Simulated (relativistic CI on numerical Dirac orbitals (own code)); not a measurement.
Judd-Ofelt analysis for Cf5+

Calculated at this level of theory: Dirac-Coulomb-Breit CI, separate exchange-only KLI orbitals for each configuration, model QED, valence Slater integrals scaled by 0.85 (own radial code, finite nucleus).

Configuration 5f7 alone, in intermediate coupling. Take Ω₂ = 7.02, Ω₄ = 2.72, Ω₆ = 3.18 (10⁻²⁰ cm²) and refractive index n = 1.66 as given. A_ED = 64π⁴e²ν³ n(n² + 2)²/[27h(2J + 1)] Σ Ω_λ |U^λ|², in Gaussian units with ν in cm⁻¹, and A_MD is n³ times the free-ion magnetic-dipole rate; a dash marks a rate that is forbidden or under 2 % of the level's free-ion decay.

Emitting level 6D°_7/2 at 35999 cm⁻¹ (radiative decay alone: multiphonon quenching in a host is left out, and the level can lie too high or too low):

```
      To  ν (cm⁻¹)  U² squared  U⁴ squared  U⁶ squared  Free-ion A(M1) (s⁻¹)
 8S°_7/2     35999      0.0288      0.0071      0.0000                  48.2
 4D°_7/2     15695      0.1542      0.0253      0.0126                  4.13
 6P°_5/2     10480      0.0000      0.1129      0.0228                   5.1
 6I°_7/2      9348      0.0101      0.0096      0.0000                     -
 6I°_9/2      7873      0.0011      0.1123      0.0405                  3.99
 6P°_3/2      7348      0.1569      0.0808      0.0000                     -
6I°_17/2      5749      0.0000      0.0000      0.0452                     -
6I°_11/2      4862      0.0396      0.0384      0.1992                     -
6I°_13/2      3625      0.0000      0.0003      0.3739                     -
6I°_15/2      3113      0.0000      0.1834      0.3009                     -
 6D°_9/2      2775      0.0256      0.0341      0.0075                     -
```

(1) Give the rates, branching ratios and the radiative lifetime.

## Answers

(1) The rates are:

| To | λ (nm) | A_ED (s⁻¹) | A_MD (s⁻¹) | β (%) |
| --- | --- | --- | --- | --- |
| 8S°_7/2 | 278 | 3900 | 221 | 63.5 |
| 4D°_7/2 | 637 | 1740 | 18.9 | 27.1 |
| 6P°_5/2 | 954 | 165 | 23.3 | 2.9 |
| 6I°_7/2 | 1070 | 30 | 0 | 0.5 |
| 6I°_9/2 | 1270 | 81.3 | 18.3 | 1.5 |
| 6P°_3/2 | 1361 | 198 | 0 | 3.0 |
| 6I°_17/2 | 1740 | 10.3 | 0 | 0.2 |
| 6I°_11/2 | 2057 | 44 | 0 | 0.7 |
| 6I°_13/2 | 2758 | 21.4 | 0 | 0.3 |
| 6I°_15/2 | 3212 | 16.6 | 0 | 0.3 |
| 6D°_9/2 | 3603 | 2.39 | 0 | 0.0 |

τ_rad = 1.54e-04 s. Computed level positions enter as ν³, so measured ones would change the rates. For the strongest line (278 nm) and an assumed effective width Δλ = 2.3 nm (300 cm⁻¹), the Füchtbauer-Ladenburg formula σ = λ⁴A/(8πcn²Δλ) gives a peak emission cross-section of 0.51 × 10⁻²⁰ cm².

The run behind this needed 0.23 s of wall time on one thread (processor not recorded).
